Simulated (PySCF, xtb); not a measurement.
Al2(mu-F)2(Br)4 (Al2Br4F2), SMILES [F][Al]([Br])[Br].[F][Al]([Br])[Br] (of the two monomers; the molecule is their bridged dimer), neutral, multiplicity 1.

Harmonic wavenumbers (cm⁻¹) from xtb with GFN2-xTB at its own minimum, in rising order: 21, 26, 47, 69, 72, 104, 114, 138, 178, 199, 248, 297, 373, 380, 424, 491, 594, 613.

Problem. What does B3LYP-D3(BJ)/def2-SVP (PySCF) give at its own minimum? (An estimate is asked for; the answer gives what the named calculation found.)

Solution. 22, 34, 62, 84, 99, 112, 174, 175, 199, 251, 302, 443, 464, 524, 554, 558, 579, 637. Paired by order, the mean absolute difference is 51 cm⁻¹ and the zero-point energies are 6.3 and 7.5 kcal/mol.
